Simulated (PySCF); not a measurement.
These are PBE-D3(BJ)/def2-TZVP // B3LYP-D3(BJ)/def2-TZVP (PySCF 2.14.0) values and carry that method's errors.

```python
import json, numpy as np
from pyscf import gto, dft
from fastk import lowrank_exchange
atoms = """
C     -1.716882    -0.047435     0.134882
Ga    -0.021826    -1.003650    -0.406498
C      1.715746    -0.004240    -0.156113
H     -2.615295    -0.636461    -0.037173
H     -1.782287     0.885731    -0.431662
H     -1.646717     0.201573     1.197563
H      1.668370     0.919713    -0.739504
H      1.810538     0.262516     0.900276
H      2.588352    -0.577747    -0.461770
"""
def scf(charge, spin, dm0=None):
    mol = gto.M(atom=atoms, basis='def2-tzvp', ecp={}, charge=charge, spin=spin, verbose=4, max_memory=5040)
    mf = dft.KS(mol, xc='pbe').density_fit(auxbasis="def2-universal-jkfit")
    mf.disp = 'd3bj'
    mf.grids.level = 3
    mf.conv_tol = 1e-8
    mf.max_cycle = 60
    mf.kernel(dm0)
    if not mf.converged:
        mf = mf.newton().run(mf.mo_coeff, mf.mo_occ).undo_soscf()
    return mf
mf = scf(0, 1)
lowrank_exchange(mf)  # same exchange matrices as the stock routine, built faster for response steps
mo, _, stable, _ = mf.stability(return_status=True)
if not stable:
    mf.kernel(mf.make_rdm1(mo, mf.mo_occ))
e, occ = np.ravel(mf.mo_energy), np.ravel(mf.mo_occ)
ev = 27.211386245988
occupied, empty = np.sort(e[occ > 0]) * ev, np.sort(e[occ == 0]) * ev
print("highest occupied levels (eV):", np.round(occupied[-6:], 3))
print("lowest empty levels (eV):", np.round(empty[:6], 3))
res = dict(converged=bool(mf.converged), energy=mf.e_tot, dispersion=float(mf.get_dispersion()) if mf.do_disp() else 0.0, nlc=bool(mf.do_nlc()), nao=mf.mol.nao, cycles=mf.cycles,
           occupied=occupied[-8:].tolist(), empty=empty[:8].tolist(), dipole=mf.dip_moment().tolist(), s2=float(mf.spin_square()[0]),
           mulliken=mf.mulliken_pop(verbose=3)[1].tolist(), meta_lowdin=mf.mulliken_meta(verbose=3)[1].tolist())
res["spin_pop"] = mf.mulliken_spin_pop(verbose=3)[1].tolist()
json.dump(res, open("result.json", "w"))
```

Output (fastk is a local helper that only speeds up exchange builds; the second block of atomic charges is the meta-Löwdin one):

```
nuclear repulsion = 166.119996964232
number of shells = 62
number of NR pGTOs = 240
number of NR cGTOs = 146
basis = def2-tzvp
ecp = {}

******** <class 'pyscf.df.df_jk.DFUKS'> ********
method = DFUKS
initial guess = minao
damping factor = 0
level_shift factor = 0
DIIS = <class 'pyscf.scf.diis.CDIIS'>
diis_start_cycle = 1
diis_space = 8
diis_damp = 0
SCF conv_tol = 1e-08
SCF conv_tol_grad = None
SCF max_cycles = 60
direct_scf = False
number electrons alpha = 25  beta = 24
XC library pyscf.dft.libxc version 7.1.2
    S. Lehtola, C. Steigemann, M. J. T. Oliveira, and M. A. L. Marques,  SoftwareX 7, 1–5 (2018)
XC functionals = pbe
    J. P. Perdew, K. Burke, and M. Ernzerhof,  Phys. Rev. Lett. 77, 3865 (1996)
    J. P. Perdew, K. Burke, and M. Ernzerhof,  Phys. Rev. Lett. 78, 1396 (1997)
    J. P. Perdew, K. Burke, and M. Ernzerhof,  Phys. Rev. Lett. 77, 3865 (1996)
    J. P. Perdew, K. Burke, and M. Ernzerhof,  Phys. Rev. Lett. 78, 1396 (1997)
radial grids:
    Treutler-Ahlrichs [JCP 102, 346 (1995); DOI:10.1063/1.469408] (M4) radial grids

becke partition: Becke, JCP 88, 2547 (1988); DOI:10.1063/1.454033
grids dens level: 3
symmetrized grids: False
small_rho_cutoff = 0
tot grids = 107992
Calc dispersion correction with DFTD3.
Parameters: xc=pbe, version=d3bj, atm=False
init E= -2003.59844125992
  alpha nocc = 25  HOMO = -0.157870688116002  LUMO = -0.0768718385002423
  beta  nocc = 24  HOMO = -0.315101291422835  LUMO = -0.157870688116009

WARN: HOMO -0.157870688116002 >= LUMO -0.157870688116009

cycle= 1 E= -2004.06751371045  delta_E= -0.469  |g|= 0.827  |ddm|=  1.7
  alpha nocc = 25  HOMO = -0.125727712985107  LUMO = -0.064320263438411
  beta  nocc = 24  HOMO = -0.143944206357958  LUMO = -0.0911879461360385
  HOMO = -0.125727712985  LUMO = -0.091187946136  gap/eV = 0.93987
cycle= 2 E= -2003.63312142133  delta_E= 0.434  |g|= 1.37  |ddm|= 1.44
  alpha nocc = 25  HOMO = -0.137674515173217  LUMO = -0.0502843335270882
  beta  nocc = 24  HOMO = -0.232524023626063  LUMO = -0.0988022391690855
  HOMO = -0.137674515173  LUMO = -0.0988022391691  gap/eV = 1.05777
cycle= 3 E= -2004.25891373011  delta_E= -0.626  |g|= 0.0655  |ddm|= 1.05
  alpha nocc = 25  HOMO = -0.148388858976237  LUMO = -0.0570597101050971
  beta  nocc = 24  HOMO = -0.225388064121589  LUMO = -0.106602595540487
  HOMO = -0.148388858976  LUMO = -0.10660259554  gap/eV = 1.13706
cycle= 4 E= -2004.26101047403  delta_E= -0.0021  |g|= 0.0444  |ddm|= 0.149
  alpha nocc = 25  HOMO = -0.147858276652972  LUMO = -0.05638726323917
  beta  nocc = 24  HOMO = -0.229222449516193  LUMO = -0.105358173520369
  HOMO = -0.147858276653  LUMO = -0.10535817352  gap/eV = 1.15649
cycle= 5 E= -2004.26210561002  delta_E= -0.0011  |g|= 0.00932  |ddm|= 0.044
  alpha nocc = 25  HOMO = -0.146247324419338  LUMO = -0.0553596770752485
  beta  nocc = 24  HOMO = -0.227715129536701  LUMO = -0.10359605977763
  HOMO = -0.146247324419  LUMO = -0.103596059778  gap/eV = 1.16060
cycle= 6 E= -2004.26214507832  delta_E= -3.95e-05  |g|= 0.00136  |ddm|= 0.0117
  alpha nocc = 25  HOMO = -0.146364305230659  LUMO = -0.0555373240770045
  beta  nocc = 24  HOMO = -0.227945263920663  LUMO = -0.103585790167859
  HOMO = -0.146364305231  LUMO = -0.103585790168  gap/eV = 1.16406
cycle= 7 E= -2004.26214605657  delta_E= -9.78e-07  |g|= 0.000303  |ddm|= 0.00179
  alpha nocc = 25  HOMO = -0.146418978959233  LUMO = -0.0555756392818409
  beta  nocc = 24  HOMO = -0.227909231607537  LUMO = -0.103605867536995
  HOMO = -0.146418978959  LUMO = -0.103605867537  gap/eV = 1.16500
cycle= 8 E= -2004.26214612777  delta_E= -7.12e-08  |g|= 7.21e-05  |ddm|= 0.000647
  alpha nocc = 25  HOMO = -0.146400656934201  LUMO = -0.0555601618147676
  beta  nocc = 24  HOMO = -0.227887539612947  LUMO = -0.103584313388264
  HOMO = -0.146400656934  LUMO = -0.103584313388  gap/eV = 1.16509
cycle= 9 E= -2004.2621461314  delta_E= -3.63e-09  |g|= 3.3e-05  |ddm|= 0.000157
  alpha nocc = 25  HOMO = -0.146409076162463  LUMO = -0.055571309646421
  beta  nocc = 24  HOMO = -0.227896945753944  LUMO = -0.103593994711368
  HOMO = -0.146409076162  LUMO = -0.103593994711  gap/eV = 1.16506
Extra cycle  E= -2004.26214613125  delta_E= 1.49e-10  |g|= 4.91e-05  |ddm|= 8.18e-05
converged SCF energy = -2004.26214613125  <S^2> = 0.75137595  2S+1 = 2.0013755
uhf_internal: lowest eigs of H = [0.98953529 0.99308581 1.00306657]
<class 'pyscf.df.df_jk.DFUKS'> wavefunction is stable in the internal stability analysis
highest occupied levels (eV): [-9.398 -9.372 -9.13  -6.502 -6.201 -3.984]
lowest empty levels (eV): [-2.819 -1.98  -1.512  0.339  0.481  0.672]
Calc dispersion correction with DFTD3.
Parameters: xc=pbe, version=d3bj, atm=False
Dipole moment(X, Y, Z, Debye):  0.01038,  0.47549,  0.19270
 ** Mulliken atomic charges   ( Nelec_alpha | Nelec_beta ) **
charge of  0C =     -0.50077  (     3.29889      3.20188 )
charge of  1Ga =      0.20967  (    15.77955     15.01078 )
charge of  2C =     -0.50074  (     3.29888      3.20185 )
charge of  3H =      0.13868  (     0.43034      0.43098 )
charge of  4H =      0.12868  (     0.44054      0.43078 )
charge of  5H =      0.12856  (     0.44046      0.43098 )
charge of  6H =      0.12859  (     0.44049      0.43093 )
charge of  7H =      0.12866  (     0.44051      0.43083 )
charge of  8H =      0.13866  (     0.43035      0.43099 )
 ** Mulliken pop alpha/beta on meta-lowdin orthogonal AOs **
 ** Mulliken atomic charges   ( Nelec_alpha | Nelec_beta ) **
charge of  0C =     -0.56570  (     3.34174      3.22396 )
charge of  1Ga =      0.35309  (    15.68978     14.95712 )
charge of  2C =     -0.56566  (     3.34173      3.22393 )
charge of  3H =      0.13004  (     0.43304      0.43692 )
charge of  4H =      0.12946  (     0.44032      0.43022 )
charge of  5H =      0.12964  (     0.44001      0.43035 )
charge of  6H =      0.12957  (     0.44011      0.43032 )
charge of  7H =      0.12952  (     0.44023      0.43025 )
charge of  8H =      0.13003  (     0.43305      0.43692 )
 ** Mulliken Spin Density (per atom)  **
spin density of  0 C =      0.09701
spin density of  1 Ga =      0.76877
spin density of  2 C =      0.09703
spin density of  3 H =     -0.00064
spin density of  4 H =      0.00976
spin density of  5 H =      0.00948
spin density of  6 H =      0.00956
spin density of  7 H =      0.00968
spin density of  8 H =     -0.00064
```

Cost: very roughly 6 core-minutes.
